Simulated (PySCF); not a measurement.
GeH, charge +1, multiplicity 1. Atoms are numbered in the order given.

```xyz
2

Ge     0.0000     0.0000    -0.0486
H      0.0000     0.0000     1.5564
```
Charge +1, spin multiplicity 1.

Coordinates come from a PBE-D3(BJ)/def2-TZVPD optimisation. The spin state was assumed, not searched.

The numbers are results of HF/def2-TZVPD (PySCF), not measurements.

Mulliken values depend strongly on the basis, most of all with diffuse functions as here. ESP charges are fitted to the potential on shells at 1.4 to 2.0 van der Waals radii. Atomic charges (e):

```tsv
atom	Mulliken	IAO	meta-Löwdin	ESP fit
Ge1	0.93	1.08	[?]	0.98
H2	0.07	-0.08	[?]	0.02
```

### Question
Fill in the missing entries. (Estimate from the structure and the level; the computed values follow.)

### Answer

- Ge1, meta-Löwdin: 1.04
- H2, meta-Löwdin: -0.04
